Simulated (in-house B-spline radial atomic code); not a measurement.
## Rf²⁺: [Rn] 5f14 7s1 (11f7/2)1 (an excited or competing configuration)

Method: Dirac-Hartree-Fock, average of the jj configuration, Fermi nucleus of rms radius 5.95324 fm. Calculated with a B-spline radial code for spherical atoms.

Effective charges: Z_r = [3n² - l(l+1)]/(2<r>) from the radius, Z_e = n√(-2ε) from the energy, and Slater's rules. Values are occupation-weighted means over j. An effective charge above Z reflects the relativistic contraction of the inner shells.

```csv
shell,electrons,ε (eV),<r> (bohr),Z_r,Z_e,Slater
1s,2,-158100,0.01124,133.40,107.80,103.70
2s,2,-31255,0.04624,129.76,95.86,99.85
2p,6,-25463,0.04466,111.95,86.52,99.85
3s,2,-8306.3,0.1213,111.28,74.13,92.75
3p,6,-6697.9,0.1273,98.20,66.56,92.75
3d,10,-5228.9,0.1188,88.37,58.81,82.85
4s,2,-2335.1,0.2612,91.90,52.40,76.25
4p,6,-1797.4,0.2837,81.07,45.98,76.25
4d,10,-1248.5,0.2963,70.88,38.32,64.85
4f,14,-756.63,0.2849,63.18,29.83,53.45
5s,2,-592.94,0.5298,70.78,33.01,46.35
5p,6,-414.32,0.5974,61.10,27.59,46.35
5d,10,-222.09,0.6937,49.73,20.20,32.85
6s,2,-118.15,1.153,46.83,17.68,14.35
6p,6,-70.493,1.42,37.34,13.66,14.35
5f,14,-54.607,0.9262,34.01,10.02,21.45
7s,1,-29.696,2.795,26.30,10.34,5.20
11f,1,-1.5268,38.1,4.61,3.68,3.00
```

The least bound orbital is 11f7/2 at -1.527 eV, and it is also the most diffuse (<r> = 38.1 bohr).

For the 1s electron the small component carries 17.1 % of the norm, the zero-frequency Breit interaction raises the level by 794 eV, self-energy by 590.1 eV, and vacuum polarisation lowers it by 179.7 eV.

The run behind this needed 8 s (wall time) on one thread (processor not recorded).
